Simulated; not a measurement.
Ra28+, 60 electrons, occupied as [Kr] 4d10 4f14.

Calculated with a radial shooting solver on a logarithmic mesh with Libxc functionals: non-relativistic Kohn-Sham, LDA (Slater exchange, Perdew-Wang correlation), spin-unpolarised, spherical densities, point nucleus; relativity is left out, which matters for an element this heavy.

Energy parts (Ry):
part                        energy
total                  -45506.4429
kinetic                 45495.4369
electron-nucleus      -104628.7550
Hartree                 14361.1597
exchange-correlation     -734.2844

Orbitals (lengths in bohr, moments of r in powers of bohr; <r^-3> diverges for s and p1/2; r(max) is where P^2 peaks):
\begin{tabular}{lrrrrrr}
orbital & occ. & eigenvalue (Ry) & <r^-3> & <r^4> & r(max) & <r^2> \\ \hline
1s & 2 & -6782.127 & - & 3.929e-07 & 0.01142 & 0.0003951 \\
2s & 2 & -1209.758 & - & 0.00006186 & 0.06185 & 0.006084 \\
2p & 6 & -1170.806 & 24490 & 0.00003841 & 0.04787 & 0.004470 \\
3s & 2 & -339.2727 & - & 0.002013 & 0.1676 & 0.03687 \\
3p & 6 & -320.3609 & 5498 & 0.001752 & 0.1571 & 0.03369 \\
3d & 10 & -284.9854 & 996.2 & 0.001128 & 0.1226 & 0.02558 \\
4s & 2 & -121.2162 & - & 0.03857 & 0.3662 & 0.1654 \\
4p & 6 & -112.6016 & 1421 & 0.03965 & 0.3630 & 0.1661 \\
4d & 10 & -96.57738 & 236.2 & 0.04105 & 0.3504 & 0.1649 \\
4f & 14 & -74.52773 & 59.95 & 0.04053 & 0.2984 & 0.1543 \\
\end{tabular}

The highest occupied level is 4f at -1014.0 eV. The electron density at the nucleus is 4.898e+05 e/bohr^3. For comparison, the ionisation energy in NIST's Atomic Spectra Database is 970 eV (theoretical). In exact Kohn-Sham theory the highest level is minus the ionisation energy, but local and semilocal functionals leave it too shallow, through self-interaction and a potential that decays too fast; potentials with the right tail come closer. Summed over all electrons, <r^2> = 5.707 bohr^2, which gives a Langevin (diamagnetic) susceptibility term of -4.52 x 10^-6 cm^3/mol.

The calculation behind this took 0.08 s on one thread (processor not recorded).
